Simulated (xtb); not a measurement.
xtb input (GFN2-xTB):

```bash
xtb mol.xyz --gfn 2 --sp --chrg 1 --uhf 1
```
mol.xyz:
```
13

C     -2.62452815    -0.16960967     1.17374468
C     -1.48294593     0.74248390     0.72649436
C     -0.14734455     0.02515648     0.57200196
Se    -0.31196654    -1.40527612    -0.80030585
Se     1.34866768     1.26516943     0.22814430
H     -3.53009172     0.41429125     1.34479522
H     -2.37489107    -0.68421824     2.10403878
H     -2.85697393    -0.92960062     0.42628859
H     -1.73810056     1.22949910    -0.21806783
H     -1.34206395     1.54029737     1.45922685
H      0.13667023    -0.45685268     1.50610199
H      1.13639119    -1.62581490    -0.91161488
H      0.85013327     1.68784220    -1.09072203
```

End of the output:

```
         :::::::::::::::::::::::::::::::::::::::::::::::::::::
         ::                     SUMMARY                     ::
         :::::::::::::::::::::::::::::::::::::::::::::::::::::
         :: total energy             -16.357257084502 Eh    ::
         :: gradient norm              0.018360344867 Eh/a0 ::
         :: HOMO-LUMO gap              3.647054366315 eV    ::
         ::.................................................::
         :: SCC energy               -16.503230911734 Eh    ::
         :: -> isotropic ES            0.091483247869 Eh    ::
         :: -> anisotropic ES         -0.003168271323 Eh    ::
         :: -> anisotropic XC          0.007747516100 Eh    ::
         :: -> dispersion             -0.009028242762 Eh    ::
         :: repulsion energy           0.145973827232 Eh    ::
         :: add. restraining           0.000000000000 Eh    ::
         :: total charge               1.000000000007 e     ::
         :::::::::::::::::::::::::::::::::::::::::::::::::::::

           -------------------------------------------------
          |                Property Printout                |
           -------------------------------------------------

    * Orbital Energies and Occupations

         #    Occupation            Energy/Eh            Energy/eV
      -------------------------------------------------------------
         1        2.0000           -0.9366847             -25.4885
       ...           ...                  ...                  ...
         4        2.0000           -0.7627310             -20.7550
         5        2.0000           -0.7340845             -19.9755
         6        2.0000           -0.6996398             -19.0382
         7        2.0000           -0.6807027             -18.5229
         8        2.0000           -0.6666876             -18.1415
         9        2.0000           -0.6581914             -17.9103
        10        2.0000           -0.6480079             -17.6332
        11        2.0000           -0.6374389             -17.3456
        12        2.0000           -0.6172291             -16.7957
        13        2.0000           -0.6041510             -16.4398
        14        2.0000           -0.5945655             -16.1790
        15        1.9740           -0.5735398             -15.6068
        16        1.0260           -0.5666550             -15.4195 (HOMO)
        17                         -0.4326282             -11.7724 (LUMO)
        18                         -0.3888167             -10.5802
        19                         -0.3425815              -9.3221
        20                         -0.3234876              -8.8025
        21                         -0.1980308              -5.3887
        22                         -0.1757187              -4.7815
        23                         -0.1465000              -3.9865
        24                         -0.1346978              -3.6653
        25                         -0.1322735              -3.5993
        26                         -0.0828374              -2.2541
        27                         -0.0481337              -1.3098
       ...                                ...                  ...
        38                          0.7953843              21.6435
      -------------------------------------------------------------
                  HL-Gap            0.1340268 Eh            3.6471 eV
             Fermi-level           -0.5348695 Eh          -14.5545 eV

     #   Z          covCN         q      C6AA      α(0)
     1   6 C        3.750    -0.120    22.870     6.820
     2   6 C        3.859    -0.066    21.725     6.629
     3   6 C        3.827    -0.041    21.287     6.565
     4  34 Se       2.005     0.224   228.386    26.333
     5  34 Se       1.997     0.206   228.948    26.366
     6   1 H        0.924     0.093     1.846     2.124
     7   1 H        0.924     0.068     2.104     2.268
     8   1 H        0.924     0.070     2.082     2.257
     9   1 H        0.924     0.074     2.038     2.232
    10   1 H        0.924     0.088     1.902     2.157
    11   1 H        0.925     0.112     1.681     2.027
    12   1 H        0.922     0.144     1.430     1.870
    13   1 H        0.922     0.147     1.412     1.859

 Mol. C6AA /au·bohr⁶  :       3009.617128
 Mol. C8AA /au·bohr⁸  :     134651.741353
 Mol. α(0) /au        :         89.507781

Wiberg/Mayer (AO) data.
largest (>0.10) Wiberg bond orders for each atom

 ---------------------------------------------------------------------------
     #   Z sym  total        # sym  WBO       # sym  WBO       # sym  WBO
 ---------------------------------------------------------------------------
     1   6 C    3.985 --     2 C    1.012     7 H    0.982     6 H    0.963
                             8 H    0.960
     2   6 C    3.977 --     1 C    1.012     3 C    0.988     9 H    0.962
                            10 H    0.953
     3   6 C    3.953 --     5 Se   1.012     2 C    0.988     4 Se   0.987
                            11 H    0.931
     4  34 Se   2.504 --     3 C    0.987    12 H    0.960     5 Se   0.418
     5  34 Se   2.498 --     3 C    1.012    13 H    0.962     4 Se   0.418
     6   1 H    0.991 --     1 C    0.963
     7   1 H    0.995 --     1 C    0.982
     8   1 H    0.995 --     1 C    0.960
     9   1 H    0.994 --     2 C    0.962
    10   1 H    0.992 --     2 C    0.953
    11   1 H    0.986 --     3 C    0.931
    12   1 H    0.979 --     4 Se   0.960
    13   1 H    0.978 --     5 Se   0.962
 ---------------------------------------------------------------------------

Topologies differ in total number of bonds
Writing topology from bond orders to xtbtopo.mol

molecular dipole:
                 x           y           z       tot (Debye)
 q only:       -0.014       0.061      -0.108
   full:        0.106       0.041      -0.027       0.298
molecular quadrupole (traceless):
                xx          xy          yy          xz          yz          zz
 q only:        2.320       1.218       1.042      -3.817       1.437      -3.362
  q+dip:        1.277      -0.065       0.933      -3.151       0.954      -2.210
   full:        1.018       0.483       1.651      -3.441       1.070      -2.669
Note: The following floating-point exceptions are signalling: IEEE_UNDERFLOW_FLAG IEEE_DENORMAL
normal termination of xtb

           -------------------------------------------------
          | TOTAL ENERGY              -16.357257084502 Eh   |
          | GRADIENT NORM               0.018360344867 Eh/α |
          | HOMO-LUMO GAP               3.647054366315 eV   |
           -------------------------------------------------

------------------------------------------------------------------------
------------------------------------------------------------------------
 total:
 SCF:
```
